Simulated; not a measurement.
All-electron atom: Fm LXXXVIII in [Ne] 3s2 3p1.

All-electron calculation, Dirac Kohn-Sham, PBE, spin-unpolarised, spherical densities, point nucleus; open shells are shared between the two j in proportion to 2j + 1. Program: a radial shooting solver on a logarithmic mesh with Libxc functionals.

Energy parts (eV):
total: -647773.05
kinetic: 905743.26
electron-nucleus: -1589756.44
Hartree: 42666.46
exchange-correlation: -6426.33

Orbitals (lengths in bohr, moments of r in powers of bohr; <r^-3> diverges for s and p1/2; r(90%) holds 90 % of the orbital's charge):
orbital      occ.  eigenvalue (eV)  <r^-3>  r(90%)      <r>
1s1/2           2        -151738.8       -  0.0224  0.01196
2s1/2           2        -36223.53       -  0.0778  0.04883
2p1/2           2        -35420.53       -  0.0668  0.03901
2p3/2           4        -29414.59   49550  0.0812  0.05006
3s1/2           2        -14643.78       -   0.178   0.1208
3p1/2    0.333333        -14360.77       -   0.169   0.1119
3p3/2    0.666667        -12698.22   15310   0.191   0.1285

The highest occupied level is 3p3/2 at -12698.2 eV. For comparison, the ionisation energy in NIST's Atomic Spectra Database is 14400 eV (theoretical). In exact Kohn-Sham theory the highest level is minus the ionisation energy, but local and semilocal functionals leave it too shallow, through self-interaction and a potential that decays too fast; potentials with the right tail come closer.

Beside tabulated values, note that spin-unpolarised runs miss the spin-polarisation part of the exchange energy of open shells.

Time and hardware: the calculation behind this needed 0.06 s of wall time on one thread (processor not recorded).
